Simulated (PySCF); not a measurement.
In(Me)2(PH2) (C2H8InP), SMILES [CH3][In]([CH3])[PH2].

The structure is a stationary point at B3LYP-D3(BJ)/def2-SVP. The structure was generated by enumeration; whether it is a known compound was not checked. The def2 effective core potentials stand for the cores of In; spin–orbit coupling is left out. One conformer was computed; it need not be the lowest.

Two levels are set side by side: PBE/def2-TZVP (PySCF) and CAM-B3LYP/def2-TZVP (PySCF). Same geometry, gas phase. Differences are taken from unrounded values.

```json
[
 {"quantity": "orbital gap (eV)", "CAM-B3LYP": "7.38"},
 {"quantity": "highest occupied level (eV)", "CAM-B3LYP": "-7.76"},
 {"quantity": "lowest empty level (eV)", "CAM-B3LYP": "-0.39"},
 {"quantity": "dipole moment (D)", "CAM-B3LYP": "1.54"},
 {"quantity": "mean polarisability (bohr³)", "CAM-B3LYP": "94.6"}
]
```

Problem. What does PBE give, and how far is it from CAM-B3LYP? (The exact figures need the calculation; the answer reports its results.)

Solution. 
```
quantity                       PBE  PBE minus CAM-B3LYP
---------------------------  -----  -------------------
orbital gap (eV)              3.70                -3.68
highest occupied level (eV)  -5.59                 2.17
lowest empty level (eV)      -1.89                -1.51
dipole moment (D)             1.52                -0.02
mean polarisability (bohr³)   98.7                  4.1
```

Without exact exchange PBE keeps part of each electron's self-repulsion, which lifts occupied levels and narrows the gap. PBE's more diffuse valence density responds more strongly to a field. Differences between two approximate levels are no errors against the true value.

Rough cost on one machine, each run with all the roots and properties that it gave: CAM-B3LYP against PBE within a factor of 2.
